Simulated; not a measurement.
Start from `CO[SiH2][SiH2]O` and change one atom or group to get `C=N[SiH2][SiH2]O`.

PBE0-D4/def2-TZVP geometries, multiplicity 1. Each molecule was computed in one conformer, which needn't be the lowest.

```tsv
property	`CO[SiH2][SiH2]O`
size of the dipole moment (PBE/def2-TZVPP) / D	2.31
HOMO–LUMO gap (PBE/def2-TZVPP) / eV	5.12
LUMO energy (B3LYP/def2-TZVPP) / eV	-0.93
LUMO energy (ωB97M-V/def2-TZVPP) / eV	0.98
HOMO energy (PBE/def2-TZVPP) / eV	-6.74
HOMO–LUMO gap (ωB97M-V/def2-TZVPP) / eV	10.98
```

Task: What does the change do to each property? (Best estimate.)

Result: The calculation gave: 
```json
{"property": "size of the dipole moment (PBE/def2-TZVPP) / D", "`C=N[SiH2][SiH2]O`": "2.36", "shift": "0.05"}
{"property": "HOMO–LUMO gap (PBE/def2-TZVPP) / eV", "`C=N[SiH2][SiH2]O`": "3.75", "shift": "-1.37"}
{"property": "LUMO energy (B3LYP/def2-TZVPP) / eV", "`C=N[SiH2][SiH2]O`": "-1.53", "shift": "-0.60"}
{"property": "LUMO energy (ωB97M-V/def2-TZVPP) / eV", "`C=N[SiH2][SiH2]O`": "0.84", "shift": "-0.14"}
{"property": "HOMO energy (PBE/def2-TZVPP) / eV", "`C=N[SiH2][SiH2]O`": "-6.12", "shift": "0.62"}
{"property": "HOMO–LUMO gap (ωB97M-V/def2-TZVPP) / eV", "`C=N[SiH2][SiH2]O`": "10.68", "shift": "-0.30"}
```

With PBE0 the HOMO rises by 0.43 eV and the LUMO falls by 0.54 eV, so the gap narrows by about 0.97 eV. PBE moves the HOMO by 0.62 eV and ωB97M-V by 0.17 eV. Dipoles are sizes alone; their direction can turn.

B3LYP here is the variant with VWN-RPA as its local correlation; programs differ in this.

Positive LUMOs are unbound, so they and the gaps depend on the basis.

Wall-clock times of runs on species here (12 to 13 atoms): PBE0-D4/def2-TZVPP single point (2 runs), 2.6 to 3.6 s each; B97M-V/def2-TZVPP single point (2 runs), 6.5 to 11 s each; wB97M-V/def2-TZVPP single point (2 runs), 8.5 to 13 s each; PBE0-D4/def2-TZVP relaxation (2 runs), 25 to 84 s each; PBE0-D4/def2-TZVP vibrational analysis (2 runs), 2.4 to 3 min each. They ran on 4 threads of Arm Neoverse V1 or Intel Xeon Platinum 8488C. The hosts were shared, and the program was a development build.
